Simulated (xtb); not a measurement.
F₄MoO, charge +2, singlet, at a GFN2-xTB geometry of the parent state (such geometries of metal compounds can be far from the true shape) (a state made from the parent by changing its charge).

Here is a job for xtb.
```
$ xtb mol.xyz --gfn 1 --chrg 2 --uhf 0 --json

# file mol.xyz
6

Mo     0.06147091    -0.03387881     0.05793728
O      1.14984763    -0.63372208     1.08374922
F     -1.12609422     0.62063073    -1.06136126
F      0.00314904     1.59071839     0.78506936
F      1.03705102    -0.28749738    -1.41017703
F     -1.22305687    -1.20244210     0.45276230
```

Q: What HOMO-LUMO gap does GFN1-xTB (xtb) give?

A: 0.00 eV. The HOMO and LUMO are a degenerate pair, and thermal smearing spreads the electrons fractionally over them and the level just below (occupations 1.28, 1.28 and 1.45). So this is no clean closed-shell singlet, and the total energy and charges belong to the smeared state too.

Q: Give the total energy at the level GFN1-xTB.

A: -25.9539 Eh

Q: What is the computed partial charges in atom order (GFN1-xTB)?

A: Mo1 3.03, O2 -0.35, F3 -0.19, F4 -0.17, F5 -0.17, F6 -0.17
